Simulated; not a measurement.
Born–Oppenheimer molecular dynamics of BCl$_{2}$H$_{3}$OS (8 atoms, charge 0, multiplicity 1). It starts at the highest image of a converged band. Of that band: The profile has 2 maxima (images 3, 5) with wells between them (image 4): this band takes more than one step, which may be the mechanism or a detour left from its start path. A vibrational analysis at the climbing image gives one clearly imaginary mode, 1059i cm⁻¹: a first-order saddle point.

Computed with an electronic-structure code, RKS BHLYP-D4/def2-SVP.

```yaml
ensemble: NVE (velocity Verlet)
time_step: 0.5 fs
steps_asked: 200
starting_velocities_drawn_for: 100 K
seed: 6274
```

First frame:

```xyz
8
Properties=species:S:1:pos:R:3
B 0.209 0.195 0.021
Cl -0.113 -0.559 2.114
Cl 1.825 -0.295 -0.507
O -0.854 -0.199 -0.696
H -1.714 -0.047 -0.312
S 0.150 2.065 0.744
H 1.470 2.208 0.926
H -0.043 1.038 1.922
```

(1) What does the run give?

(2) What happens to the structure?

(3) How do temperature and energy run in time?

## Answers

(1) All steps were run.

```
steps done                                               : 200
time covered                                             : 100 fs
mean temperature over the second half                    : 1279 K
spread of the potential energy over the second half      : 7.1 meV per atom
mean potential energy of the second half above the start : -114.3 meV per atom
```

The conserved energy stayed within 0.11 meV per atom of its start (net change -0.00088 meV per atom), so the integration is sound. The kinetic energy rose, since the run started high on the potential surface and went downhill. It ends in pieces (BClH2OS + ClH), so much of that is their flight and rotation, not heat. A run of 0.1 ps of so small a system gives no equilibrium averages. The orbitals stay closed-shell, which can raise the energy where a bond breaks towards radicals; this wasn't checked here.

(2) Between its relaxed ends the band would form B1–S6, Cl2–H8 and break B1–Cl2, S6–H8. These pairs go: B1–S6 2.01 → 1.82 Å, Cl2–H8 1.61 → 1.32 Å, B1–Cl2 2.25 → 4.12 Å, S6–H8 1.57 → 6.02 Å. In the last frame they stand as after the step (other bonds may differ from the relaxed reactants and products). It ends as BClH2OS + ClH. Pairs count as bonded within 1.25 times the sum of covalent radii (0.12 Å more for H–H). This is one draw of velocities; another would differ in detail.

(3) 
```json
{"time (fs)": "0", "T (K)": "100", "potential energy less start (eV)": "0.000", "conserved less start (meV/atom)": "0.00"}
{"time (fs)": "3", "T (K)": "80", "potential energy less start (eV)": "0.016", "conserved less start (meV/atom)": "0.04"}
{"time (fs)": "6", "T (K)": "75", "potential energy less start (eV)": "0.020", "conserved less start (meV/atom)": "0.06"}
{"time (fs)": "9", "T (K)": "116", "potential energy less start (eV)": "-0.012", "conserved less start (meV/atom)": "0.04"}
{"time (fs)": "12", "T (K)": "199", "potential energy less start (eV)": "-0.077", "conserved less start (meV/atom)": "-0.02"}
{"time (fs)": "15", "T (K)": "234", "potential energy less start (eV)": "-0.103", "conserved less start (meV/atom)": "0.07"}
{"time (fs)": "18", "T (K)": "416", "potential energy less start (eV)": "-0.245", "conserved less start (meV/atom)": "0.00"}
{"time (fs)": "21", "T (K)": "521", "potential energy less start (eV)": "-0.326", "conserved less start (meV/atom)": "0.04"}
{"time (fs)": "24", "T (K)": "714", "potential energy less start (eV)": "-0.476", "conserved less start (meV/atom)": "-0.04"}
{"time (fs)": "27", "T (K)": "790", "potential energy less start (eV)": "-0.535", "conserved less start (meV/atom)": "0.09"}
{"time (fs)": "30", "T (K)": "956", "potential energy less start (eV)": "-0.664", "conserved less start (meV/atom)": "-0.05"}
{"time (fs)": "33", "T (K)": "983", "potential energy less start (eV)": "-0.684", "conserved less start (meV/atom)": "0.03"}
{"time (fs)": "36", "T (K)": "1102", "potential energy less start (eV)": "-0.778", "conserved less start (meV/atom)": "-0.08"}
{"time (fs)": "39", "T (K)": "1033", "potential energy less start (eV)": "-0.723", "conserved less start (meV/atom)": "0.07"}
{"time (fs)": "42", "T (K)": "1043", "potential energy less start (eV)": "-0.731", "conserved less start (meV/atom)": "-0.01"}
{"time (fs)": "45", "T (K)": "1037", "potential energy less start (eV)": "-0.727", "conserved less start (meV/atom)": "0.01"}
{"time (fs)": "48", "T (K)": "1095", "potential energy less start (eV)": "-0.772", "conserved less start (meV/atom)": "0.01"}
{"time (fs)": "51", "T (K)": "1160", "potential energy less start (eV)": "-0.822", "conserved less start (meV/atom)": "-0.01"}
{"time (fs)": "54", "T (K)": "1198", "potential energy less start (eV)": "-0.851", "conserved less start (meV/atom)": "0.03"}
{"time (fs)": "57", "T (K)": "1330", "potential energy less start (eV)": "-0.954", "conserved less start (meV/atom)": "-0.04"}
{"time (fs)": "60", "T (K)": "1347", "potential energy less start (eV)": "-0.966", "conserved less start (meV/atom)": "0.09"}
{"time (fs)": "63", "T (K)": "1409", "potential energy less start (eV)": "-1.016", "conserved less start (meV/atom)": "-0.04"}
{"time (fs)": "66", "T (K)": "1336", "potential energy less start (eV)": "-0.958", "conserved less start (meV/atom)": "0.03"}
{"time (fs)": "69", "T (K)": "1339", "potential energy less start (eV)": "-0.961", "conserved less start (meV/atom)": "-0.05"}
{"time (fs)": "72", "T (K)": "1230", "potential energy less start (eV)": "-0.876", "conserved less start (meV/atom)": "0.06"}
{"time (fs)": "75", "T (K)": "1188", "potential energy less start (eV)": "-0.844", "conserved less start (meV/atom)": "0.01"}
{"time (fs)": "78", "T (K)": "1180", "potential energy less start (eV)": "-0.838", "conserved less start (meV/atom)": "0.00"}
{"time (fs)": "81", "T (K)": "1202", "potential energy less start (eV)": "-0.854", "conserved less start (meV/atom)": "0.04"}
{"time (fs)": "84", "T (K)": "1286", "potential energy less start (eV)": "-0.920", "conserved less start (meV/atom)": "-0.04"}
{"time (fs)": "87", "T (K)": "1270", "potential energy less start (eV)": "-0.907", "conserved less start (meV/atom)": "0.04"}
{"time (fs)": "90", "T (K)": "1360", "potential energy less start (eV)": "-0.977", "conserved less start (meV/atom)": "-0.06"}
{"time (fs)": "93", "T (K)": "1308", "potential energy less start (eV)": "-0.936", "conserved less start (meV/atom)": "0.10"}
{"time (fs)": "96", "T (K)": "1343", "potential energy less start (eV)": "-0.964", "conserved less start (meV/atom)": "-0.04"}
{"time (fs)": "99", "T (K)": "1245", "potential energy less start (eV)": "-0.888", "conserved less start (meV/atom)": "0.03"}
```

Run time: 9.3 min on 2 threads of Intel(R) Xeon(R) Platinum 8259CL CPU @ 2.50GHz (Skylake/Cascade Lake), on a shared host, peak memory 0.24 GiB.
